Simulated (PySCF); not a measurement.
Cu(AsMe3)(NH2), C₃H₁₁AsCuN (singlet state).
Cartesian coordinates in Å at the PBE0-D3(BJ)/def2-SVP level; atoms count from 1:
```
atom  x, y, z in Å
Cu1   -0.0127   -0.0736   -2.0728
As2    0.0104   -0.0393    0.2018
C3     0.7160    1.5621    1.0485
C4    -1.7125   -0.1923    1.0875
C5     1.0238   -1.4150    1.1319
H6     0.6687    1.4815    2.1443
H7     0.1322    2.4324    0.7167
H8     1.7595    1.7058    0.7355
H9    -2.3619    0.6316    0.7601
H10   -2.1853   -1.1414    0.7988
H11   -1.5970   -0.1568    2.1806
H12    0.6316   -2.4028    0.8519
H13    2.0776   -1.3589    0.8243
H14    0.9513   -1.2848    2.2216
N15   -0.0384   -0.2135   -3.8975
H16    0.7616    0.2352   -4.3473
H17   -0.8534    0.2292   -4.3258
```

The calculation used PySCF, delta-SCF UKS SCAN, pcX-2 on the ionised atom (unc-x2c-TZVPall on a metal), pcseg-1 elsewhere, spin-free X2C. Each binding energy is the total energy of the core-ionised species, with the hole localised on one atom, minus that of the ground state; both are solved self-consistently, so orbital relaxation is included.

One binding energy is withheld.

| atom(s) | bonded to | level | binding energy (eV) |
| --- | --- | --- | --- |
| C3/C4/C5 | 3 H and As | C 1s | 290.74 |
| N15 | 2 H and Cu | N 1s | ? |
| Cu1 | N and As | Cu 2p3/2 | 937.11 |

Problem. Fill in N 1s for N15.

Solution. 402.04 eV (nitrogen bonded to Cu and 2 H).

Problem. Which effective nuclear charge Zeff reproduces each element's mean 1s value in the hydrogen-like formula E = 13.606 eV × Zeff²?

Solution. C (Z = 6): mean 290.7 eV, Zeff = 4.62, Z − Zeff = 1.38; N (Z = 7): mean 402.0 eV, Zeff = 5.44, Z − Zeff = 1.56. Means run over the listed sites, weighted by atom count.

Topologically equivalent atoms share the value of their first member; where this conformer doesn't relate them by symmetry, their own values could differ. Spin–orbit and ligand-field terms were added within each 2p shell after the spin-free SCF. 2p1/2 minus 2p3/2 (ligand field included): Cu 20.65 eV. Satellites of the metal's 2p lines aren't described. No level of arsenic is listed. Geometry: PBE0-D3(BJ)/def2-SVP; no solvent, vibrations or thermal averaging. Metal 2p energies of this one-determinant scheme are less reliable than its 1s energies.

The PySCF run behind this (17 atoms in its input) needed 46 s of wall time on one thread of Arm Neoverse V2, with a peak memory of 0.81 GiB. The host was shared with other jobs.
